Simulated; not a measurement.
An input meant for BCl2OH⁻, that is BCl2(OH) with one electron more (charge -1, doublet; atoms displaced at random, 0.15 Å in each coordinate).

```yaml
crystal:
  periodic: [false, false, false]
  atoms:
    - {symbol: B, position_ang: [0.247819, 0.115774, 0.066749]}
    - {symbol: Cl, position_ang: [1.328973, 0.103321, -0.257474]}
    - {symbol: Cl, position_ang: [-0.575113, 1.104964, -0.074355]}
    - {symbol: O, position_ang: [-0.181057, -0.742420, 0.071259]}
    - {symbol: H, position_ang: [-0.731038, -0.813325, 0.068057]}
basis:
  gaussian: {orbitals: def2-mTZVP}
total_charge: -1
magnetization: {spin_polarized: true, initial_magnetization: 1}
hamiltonian: {xc: {name: PBE-QIDH}, pseudopotentials: {relativity: none}}
output: {forces: true}
```

```sh
$ dft run in.yaml --threads 4 --pin off --events-out ev --progress --plain --max-ram 3916MiB
```

Output, abridged:

```
Functional definition: PBE-QIDH
790 factors; integrals over basis functions are off by at most 4.4e-4 eV
mean field evaluation 1: about -27711.8807 eV, gradient 3.7e1 eV
mean field evaluation 2: about -27711.9388 eV, gradient 3.7e1 eV
mean field evaluation 4: about -27715.8098 eV, gradient 2.3e0 eV
mean field evaluation 8: about -27715.8590 eV, gradient 2.7e-1 eV
mean field evaluation 16: about -27715.8657 eV, gradient 6.8e-3 eV
mean field evaluation 32: about -27715.7521 eV, gradient 2.2e0 eV
a density is far from that of the atoms, so the factors are made again for it
831 factors; integrals over basis functions are off by at most 3.6e-4 eV
mean field evaluation 64: about -27715.8657 eV, gradient 3.2e-4 eV
mean field -27715.86569792 eV, -1018.5392779100 hartree, gradient 2.9e-6 eV, S^2 0.750687; 3 other end points of the search recorded, 0 dependent functions left out
12 core orbitals not correlated: weight in the atoms' cores, before any rotation towards them, 0.999 or more for the frozen orbitals, at most 0.000 for the correlated occupied ones
reference -27715.86570789 eV, -1018.5392782763 hartree; 13, 12 occupied and 65, 66 virtual orbitals, 831 factors
second order -17.59849136 eV of doubles, -0.00000000 eV of singles
Total energy: -27721.73187167 eV, -1018.7548558192 hartree
Atom 0 at     0.247819     0.115774     0.066749 Å, force   -27.841690    25.481149    22.536525 eV/Å
Atom 1 at     1.328973     0.103321    -0.257474 Å, force    91.555255     2.959686   -24.039148 eV/Å
Atom 2 at    -0.575113     1.104964    -0.074355 Å, force   -28.027916    37.066098    -2.942445 eV/Å
Atom 3 at    -0.181057    -0.742420     0.071259 Å, force    74.356444   -49.558527     4.330363 eV/Å
Atom 4 at    -0.731038    -0.813325     0.068057 Å, force  -110.042093   -15.948407     0.114706 eV/Å
Dipole moment:     0.267438     0.426819    -0.212953 e Å
```

(1) Something in this input is off. What?

## Answers

(1) The geometry is squeezed to about two thirds of its size. The calculation finished and met its thresholds. The result belongs to that input, not to the species as meant. The highest occupied level of an anion often lies above zero with these methods, and sets without diffuse functions describe the outer electron poorly.

The run behind this (5 atoms in its input) needed 4.7 s of wall time on 4 threads of Intel Xeon Platinum 8488C. The host was shared with other jobs. The program was a development build.
